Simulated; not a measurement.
The numbers below are computed, except where a source is named.
Species: Th6+. Configuration: [Hg] 6p4. Level of theory: non-relativistic Kohn-Sham, PBE, spin-polarised, spherical densities, point nucleus; open shells are filled with parallel spins first (spin-orbit coupling, left out, can overturn this in heavy ions); relativity is left out, which matters for an element this heavy (a radial shooting solver on a logarithmic mesh with Libxc functionals).

Normalised radial functions P(r) = r R(r), r in bohr:

```
   r/bohr * 6p down (the largest magnitude, 0.818, reaches the edge; | marks zero)
0.0007472                             *
 0.001151                             *
 0.001787                             *
 0.002775                             *
 0.004309                             *
  0.00669                             |*
  0.01031                             | *
    0.016                             |  *
  0.02484                             |    *
  0.03858                             |     *
   0.0599                             | *
  0.09226                       *     |
   0.1433                      *      |
   0.2224                             |     *
   0.3454                             |        *
   0.5363                 *           |
    0.826                   *         |
    1.283                             |                     *
    1.991                             |                          *
    3.092                             |       *
    4.801                             *
```

6p down: eigenvalue -76.665 eV, 4 radial nodes at r = 0.0674, 0.186, 0.425, 0.959 bohr, <r> = 1.78 bohr, 90 % of the charge inside 2.51 bohr.

Time and hardware: the run behind this took 0.22 s (wall time) on one thread (processor not recorded).
